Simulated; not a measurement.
Reactions of `N[SiH2][Se][SiH3]`.

Computed with an electronic-structure code on PBE0-D4/def2-TZVP structures; ΔE is electronic, products minus reactants. CCSD(T)/CBS is the MP2 limit (def2-TZVPP, def2-QZVPP) plus CCSD(T) − MP2 in def2-TZVPP, frozen cores. This one scheme is used for every species. DFT in def2-TZVPP. B3LYP here is the variant with VWN-RPA as its local correlation; programs differ in this. Elements past krypton have def2 core potentials. For Br, Ga, Ge, I, Se, Te outer-core shells are correlated without core-valence functions, which leaves a few kJ/mol of doubt a bond. Scalar relativity is left out up to krypton. One conformer a species, not always the lowest.

| reaction | PBE-D4 (kcal/mol) | B3LYP-D4 (kcal/mol) | CCSD/CBS(def2) (kcal/mol) | CCSD(T)/CBS(def2) (kcal/mol) |
| --- | --- | --- | --- | --- |
| `N[SiH2][Se][SiH3]` + H₂Te → `N[SiH2][TeH]` + `[SiH3][SeH]` | 2.5 | 2.9 | 2.5 | 2.7 |
| `N[SiH2][Se][SiH3]` + `CCBr` → `[SiH3]CCBr` + `N[SiH2][SeH]` | 18.1 | 17.8 | 18.2 | 18.3 |
| `N[SiH2][Se][SiH3]` + `F[SiH2][GeH3]` → `[SiH3][Se][GeH3]` + `N[SiH2][SiH2]F` | 8.9 | 8.5 | 9.2 | 9.5 |
| `N[SiH2][Se][SiH3]` + `[AlH2][I]` → `N[SiH2]I` + `[AlH2][Se][SiH3]` | 0.8 | 1.0 | 1.1 | 1.1 |
| `N[SiH2][Se][SiH3]` + `BNC` → `BN(C)[SiH2]N` + `[SiH3][SeH]` | 9.4 | 7.0 | 6.9 | 7.2 |
| `N[SiH2][Se][SiH3]` + `[Cl][GaH2]` → `[SiH3][Se][GaH][Cl]` + `N[SiH3]` | -7.1 | -8.3 | -8.7 | -8.6 |
| `N[SiH2][Se][SiH3]` + `O=C(O)O` → `O=C(O)O[SiH3]` + `N[SiH2][SeH]` | -0.1 | -3.8 | -3.9 | -3.3 |
| `N[SiH2][Se][SiH3]` + `C=C[Si](O)(O)O` → `C=C[Si](O)(O)O[SiH3]` + `N[SiH2][SeH]` | -5.1 | -9.8 | -9.3 | -8.4 |
| `N[SiH2][Se][SiH3]` + `COCO` → `O[SiH2][Se][SiH3]` + `COCN` | -9.3 | -9.8 | -10.3 | -10.2 |

Largest T1 diagnostic: 0.014, for `O=C(O)O`.

Wall-clock times of runs on species here (3 to 15 atoms): PBE-D4/def2-TZVPP single point (25 runs), 0.3 to 8.5 s each on 2 to 4 threads, plus one NVIDIA H100 GPU for one of the runs; PBE0-D4/def2-TZVP vibrational analysis (19 runs), 1.5 s to 3.7 min each on 2 to 4 threads, plus one NVIDIA H100 GPU for one of the runs. They ran on various AMD EPYC, Arm Neoverse and Intel Xeon processors (where recorded). Some hosts and some GPUs were shared, and the program was a development build.
